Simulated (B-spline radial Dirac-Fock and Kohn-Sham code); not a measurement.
Magnetic form factor of the 4f shell of Ra³⁸⁺

System: radium as Ra³⁸⁺, configuration [Kr] 4d10 4f4.

Calculated with a radial finite-basis atomic code, using relativistic Hartree-Fock (Dirac-Fock) wave functions, averaged over the configuration. ⟨j_K⟩ is the integral of the 4f radial density with the spherical Bessel function j_K(4πsr), s = sin θ/λ.

Hund's rules give S = 2, L = 6, J = 4 for 4f4, so g = 0.600, and the dipole approximation is F = ⟨j0⟩ + C₂⟨j2⟩ with C₂ = (2 − g)/g = 2.333.

```csv
s (Å⁻¹),⟨j0⟩,⟨j2⟩,⟨j4⟩,⟨j6⟩,F (dipole)
0,1.0000,0.0000,0.0000,0.0000,1.0000
0.05,0.9977,0.0009,0.0000,0.0000,0.9998
0.1,0.9909,0.0036,0.0000,0.0000,0.9994
0.15,0.9796,0.0081,0.0000,0.0000,0.9986
0.2,0.9641,0.0143,0.0001,0.0000,0.9974
0.25,0.9444,0.0220,0.0002,0.0000,0.9957
0.3,0.9209,0.0311,0.0004,0.0000,0.9935
0.35,0.8939,0.0415,0.0007,0.0000,0.9907
0.4,0.8636,0.0529,0.0012,0.0000,0.9871
0.45,0.8304,0.0653,0.0019,0.0000,0.9827
0.5,0.7948,0.0783,0.0028,0.0001,0.9774
0.6,0.7178,0.1054,0.0054,0.0002,0.9636
0.7,0.6357,0.1326,0.0092,0.0004,0.9450
0.8,0.5517,0.1583,0.0145,0.0008,0.9211
0.9,0.4687,0.1813,0.0212,0.0015,0.8917
1,0.3892,0.2004,0.0291,0.0026,0.8569
1.1,0.3150,0.2151,0.0381,0.0041,0.8169
1.2,0.2476,0.2250,0.0480,0.0062,0.7726
1.4,0.1361,0.2305,0.0684,0.0119,0.6739
1.6,0.0562,0.2197,0.0876,0.0198,0.5689
```

Radial moments of the shell: ⟨r²⟩ = 0.1240, ⟨r⁴⟩ = 0.02461, ⟨r⁶⟩ = 0.007178 in powers of bohr.
